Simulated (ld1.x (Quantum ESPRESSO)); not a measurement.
Sn: TM pseudisation with PBE, scalar-relativistic reference atom.

ld1.x (Quantum ESPRESSO) 7.5 input, shortened:

```
&input
   title='Sn', zed=50., rel=1, dft='PBE', iswitch=3,
   config='[Kr] 4d10 5s2 5p2 5d-2'
 /
 &inputp
   pseudotype=2, tm=.true., lloc=2,
   nlcc=.false.
 /
3
5S  1  0   2.00   0.00  1.80  1.80  0.0
5P  2  1   2.00   0.00  2.20  2.20  0.0
5D  3  2  -2.00   0.20  1.85  1.85  0.0
 &test
   configts(1)='5s2 5p2'
 /
```

Problem. Estimate the cutoffs (Ry, on a coarse ladder) from which the occupation-weighted sum of valence levels, in a spherical-Bessel basis at the reference potential, stays within 10 and 1 mRy of its value at 400 Ry.

Solution. 21 Ry and 45 Ry.

Problem. Does the potential have ghost states?

Solution. Ghost states, extra bound levels that the all-electron valence spectrum of the same l lacks: s at -740.6 eV, p at -369.8 eV. A true bound ghost makes a file unfit for plane-wave use.

Problem. Which valence shell sets the plane-wave cutoff?

Solution. 5s: its level needs 30 Ry to come within 1 mRy, against 12 Ry for 5p.

Its largest configuration-test error is +56 meV (5s0 5p4). 1 of 7 tests not solved or not reliable. Not counted: 5s1 5p0 (solver errors, printed error -6.3 eV).

Time and hardware: the run behind this took 2.3 s on one thread (processor not recorded).
